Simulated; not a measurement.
Initial-state core-level shifts of the californium ion Cf2+ when its valence configuration changes from [Rn] 5f10. Method: scalar-relativistic Kohn-Sham, PBE, spin-polarised, spherical densities, point nucleus; open shells are filled with parallel spins first (spin-orbit coupling, left out, can overturn this in heavy ions); computed with a radial shooting solver on a logarithmic mesh with Libxc functionals. Shifts are changes of the shell-averaged eigenvalues in eV (positive: less bound).

[
 {"valence": "5f8 7s2", "3d": "-15.177", "4p": "-15.058", "4f": "-15.126", "6p": "-8.830"},
 {"valence": "5f8.5 7s1.5", "3d": "-11.078", "4p": "-11.003", "4f": "-11.051", "6p": "-6.546"},
 {"valence": "5f8.5 6d0.5 7s1", "3d": "-10.143", "4p": "-10.075", "4f": "-10.125", "6p": "-5.637"},
 {"valence": "5f8.5 6d1 7s0.5", "3d": "-9.271", "4p": "-9.211", "4f": "-9.262", "6p": "-4.820"},
 {"valence": "5f8.5 7s0.5 7p1", "3d": "-12.593", "4p": "-12.521", "4f": "-12.569", "6p": "-7.977"},
 {"valence": "5f7.5 6d0.5 7s2", "3d": "-18.414", "4p": "-18.250", "4f": "-18.340", "6p": "-10.188"},
 {"valence": "5f9 6d1", "3d": "-5.515", "4p": "-5.486", "4f": "-5.518", "6p": "-2.703"},
 {"valence": "5f9.5 6d0.5", "3d": "-2.706", "4p": "-2.695", "4f": "-2.710", "6p": "-1.365"},
 {"valence": "5f8 7p2", "3d": "-18.143", "4p": "-18.028", "4f": "-18.094", "6p": "-11.591"}
]

Run times: 10 timed runs behind this took 0.46 to 0.78 s of wall time each (median 0.52 s), on one thread (processor not recorded).
